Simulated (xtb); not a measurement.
C$_{4}$H$_{12}$Al$_{2}$F$_{2}$, singlet, geometry from GFN2-xTB (such geometries of metal compounds can be far from the true shape); xtb with GFN2-xTB.

Input for xtb:
```
$ xtb mol.xyz --gfn 2 --etemp 10000 --json

# file mol.xyz
20

Al     1.43967020    -0.01362501     0.01949163
Al    -1.43920895     0.01310938    -0.01903581
F      0.01185166     1.16685794     0.00427857
C      2.18634289    -0.02659944     1.85547841
H      1.90740165    -0.91763179     2.42783060
H      1.87060456     0.83335597     2.45563752
H      3.27852063    -0.00364946     1.83399262
C      2.15181892    -0.01433192    -1.83067662
H      2.83795678    -0.84446631    -2.01856663
H      2.71063360     0.89545855    -2.06741760
H      1.35376688    -0.09271528    -2.57861186
F     -0.01174692    -1.16724441     0.00113466
C     -2.15999064     0.02046430     1.82763452
H     -2.81557277    -0.83147543     2.02728951
H     -2.75395315     0.91251426     2.04490408
H     -1.36377841    -0.01508398     2.58074139
C     -2.17870622     0.02134050    -1.85800141
H     -1.96334345    -0.89847893    -2.41182548
H     -1.79947209     0.84437633    -2.47308341
H     -3.26649274     0.12273712    -1.84214460
```

Q: Predict the main parts of the log of this xtb run.

A: 
```
   ID    Z sym.   atoms
    1   13 Al     1, 2
    2    9 F      3, 12
    3    6 C      4, 8, 13, 17
    4    1 H      5-7, 9-11, 14-16, 18-20

           -------------------------------------------------
          |                Calculation Setup                |
           -------------------------------------------------

           -------------------------------------------------
          |                 G F N 2 - x T B                 |
           -------------------------------------------------

          ...................................................
          :                      SETUP                      :
          :.................................................:
          :  # basis functions                  56          :
          :  # atomic orbitals                  54          :
          :  # shells                           30          :
          :  # electrons                        48          :
          :  max. iterations                   250          :
          :  Hamiltonian                  GFN2-xTB          :
          :  restarted?                      false          :
          :  GBSA solvation                  false          :
          :  PC potential                    false          :
          :  electronic temp.        10000.0000000     K    :
          :  accuracy                    1.0000000          :
          :  -> integral cutoff          0.2500000E+02      :
          :  -> integral neglect         0.1000000E-07      :
          :  -> SCF convergence          0.1000000E-05 Eh   :
          :  -> wf. convergence          0.1000000E-03 e    :
          :  Broyden damping             0.4000000          :
          :  net charge                          0          :
          :  unpaired electrons                  0          :
          ...................................................

 iter      E             dE          RMSdq      gap      omega  full diag
   1    -26.6206477 -0.266206E+02  0.116E+01    5.80       0.0  T
   2    -26.6838221 -0.631745E-01  0.787E+00    5.95       1.0  T
   3    -26.6682591  0.155630E-01  0.319E+00    5.47       1.0  T
   4    -26.6997748 -0.315156E-01  0.132E+00    5.91       1.0  T
   5    -26.7025966 -0.282188E-02  0.174E+00    5.83       1.0  T
   6    -26.7034906 -0.894008E-03  0.532E-01    5.89       1.0  T
   7    -26.7035758 -0.851960E-04  0.211E-01    5.99       1.0  T
   8    -26.7038162 -0.240324E-03  0.662E-02    5.96       1.0  T
   9    -26.7038373 -0.211312E-04  0.450E-02    5.94       1.0  T
  10    -26.7038425 -0.521606E-05  0.439E-03    5.95       5.1  T
  11    -26.7038424  0.100664E-06  0.493E-03    5.95       4.5  T
  12    -26.7038425 -0.994809E-07  0.113E-03    5.95      19.8  T
  13    -26.7038425 -0.394056E-08  0.694E-04    5.95      32.2  T
  14    -26.7038425 -0.225009E-08  0.174E-04    5.95     128.8  T

   *** convergence criteria satisfied after 14 iterations ***

         :::::::::::::::::::::::::::::::::::::::::::::::::::::
         ::                     SUMMARY                     ::
         :::::::::::::::::::::::::::::::::::::::::::::::::::::
         :: total energy             -26.455005748373 Eh    ::
         :: gradient norm              0.011986231502 Eh/a0 ::
         :: HOMO-LUMO gap              5.946226447148 eV    ::
         ::.................................................::
         :: SCC energy               -26.703775828886 Eh    ::
         :: -> isotropic ES            0.081531565054 Eh    ::
         :: -> anisotropic ES          0.002485845771 Eh    ::
         :: -> anisotropic XC          0.003889910830 Eh    ::
         :: -> dispersion             -0.011219662965 Eh    ::
         :: repulsion energy           0.248770080513 Eh    ::
         :: add. restraining           0.000000000000 Eh    ::
         :: total charge               0.000000000001 e     ::
         :::::::::::::::::::::::::::::::::::::::::::::::::::::

           -------------------------------------------------
          |                Property Printout                |
           -------------------------------------------------

    * Orbital Energies and Occupations

         #    Occupation            Energy/Eh            Energy/eV
      -------------------------------------------------------------
         1        2.0000           -0.8028976             -21.8480
       ...           ...                  ...                  ...
        12        1.9985           -0.4800945             -13.0640
        13        1.9964           -0.4520444             -12.3008
        14        1.9963           -0.4508263             -12.2676
        15        1.9962           -0.4503109             -12.2536
        16        1.9961           -0.4491096             -12.2209
        17        1.9958           -0.4466838             -12.1549
        18        1.9958           -0.4464620             -12.1489
        19        1.9956           -0.4456047             -12.1255
        20        1.9955           -0.4447036             -12.1010
        21        1.9911           -0.4228249             -11.5057
        22        1.9860           -0.4085266             -11.1166
        23        1.9440           -0.3638966              -9.9021
        24        1.9410           -0.3621934              -9.8558 (HOMO)
        25        0.0641           -0.1436736              -3.9096 (LUMO)
        26        0.0603           -0.1416852              -3.8555
        27        0.0273           -0.1160638              -3.1583
        28        0.0148           -0.0965549              -2.6274
        29        0.0052           -0.0629841              -1.7139
        30        0.0016           -0.0251007              -0.6830
        31        0.0011           -0.0141293              -0.3845
        32        0.0003            0.0230350               0.6268
        33        0.0001            0.0530712               1.4441
        34        0.0000            0.0899815               2.4485
        35        0.0000            0.1057902               2.8787
       ...           ...                  ...                  ...
        54                          1.1756364              31.9907
      -------------------------------------------------------------
                  HL-Gap            0.2185198 Eh            5.9462 eV
             Fermi-level           -0.2515909 Eh           -6.8461 eV

     #   Z          covCN         q      C6AA      α(0)
     1  13 Al       3.674     0.369    93.352    19.688
     2  13 Al       3.674     0.369    93.350    19.688
     3   9 F        1.330    -0.239    11.634     4.030
     4   6 C        3.610    -0.222    25.557     7.301
     5   1 H        0.924     0.060     2.199     2.319
     6   1 H        0.924     0.061     2.188     2.313
     7   1 H        0.924     0.035     2.513     2.479
     8   6 C        3.610    -0.224    25.585     7.305
     9   1 H        0.924     0.043     2.415     2.430
    10   1 H        0.924     0.045     2.382     2.414
    11   1 H        0.924     0.072     2.064     2.246
    12   9 F        1.330    -0.239    11.634     4.030
    13   6 C        3.610    -0.224    25.584     7.305
    14   1 H        0.924     0.043     2.404     2.425
    15   1 H        0.924     0.044     2.393     2.419
    16   1 H        0.924     0.072     2.064     2.247
    17   6 C        3.610    -0.222    25.558     7.301
    18   1 H        0.924     0.059     2.210     2.325
    19   1 H        0.924     0.062     2.177     2.307
    20   1 H        0.924     0.035     2.513     2.479

 Mol. C6AA /au·bohr⁶  :       4024.194899
 Mol. C8AA /au·bohr⁸  :     145859.140681
 Mol. α(0) /au        :        105.054071

Wiberg/Mayer (AO) data.
largest (>0.10) Wiberg bond orders for each atom

 ---------------------------------------------------------------------------
     #   Z sym  total        # sym  WBO       # sym  WBO       # sym  WBO
 ---------------------------------------------------------------------------
     1  13 Al   3.606 --     4 C    0.973     8 C    0.970     3 F    0.620
                            12 F    0.617
     2  13 Al   3.607 --    17 C    0.973    13 C    0.970    12 F    0.620
                             3 F    0.618
     3   9 F    1.335 --     1 Al   0.620     2 Al   0.618
     4   6 C    3.853 --     1 Al   0.973     7 H    0.939     5 H    0.922
                             6 H    0.921
     5   1 H    0.991 --     4 C    0.922
     6   1 H    0.991 --     4 C    0.921
     7   1 H    0.995 --     4 C    0.939
     8   6 C    3.849 --     1 Al   0.970     9 H    0.934    10 H    0.931
                            11 H    0.915
     9   1 H    0.994 --     8 C    0.934
    10   1 H    0.994 --     8 C    0.931
    11   1 H    0.989 --     8 C    0.915
    12   9 F    1.335 --     2 Al   0.620     1 Al   0.617
    13   6 C    3.849 --     2 Al   0.970    14 H    0.933    15 H    0.932
                            16 H    0.915
    14   1 H    0.994 --    13 C    0.933
    15   1 H    0.994 --    13 C    0.932
    16   1 H    0.989 --    13 C    0.915
    17   6 C    3.853 --     2 Al   0.973    20 H    0.939    18 H    0.922
                            19 H    0.921
    18   1 H    0.991 --    17 C    0.922
    19   1 H    0.991 --    17 C    0.921
    20   1 H    0.995 --    17 C    0.939
 ---------------------------------------------------------------------------

Topologies differ in total number of bonds
Writing topology from bond orders to xtbtopo.mol

molecular dipole:
                 x           y           z       tot (Debye)
 q only:       -0.000      -0.000      -0.002
   full:       -0.001      -0.000      -0.002       0.005
molecular quadrupole (traceless):
                xx          xy          yy          xz          yz          zz
 q only:        2.005      -0.026      -2.799       0.106      -0.006       0.793
  q+dip:       -0.445      -0.034      -6.300       0.130      -0.023       6.745
   full:        3.398      -0.037      -2.727       0.156      -0.005      -0.671

           -------------------------------------------------
          | TOTAL ENERGY              -26.455005748373 Eh   |
          | GRADIENT NORM               0.011986231502 Eh/α |
          | HOMO-LUMO GAP               5.946226447148 eV   |
           -------------------------------------------------

normal termination of xtb
```
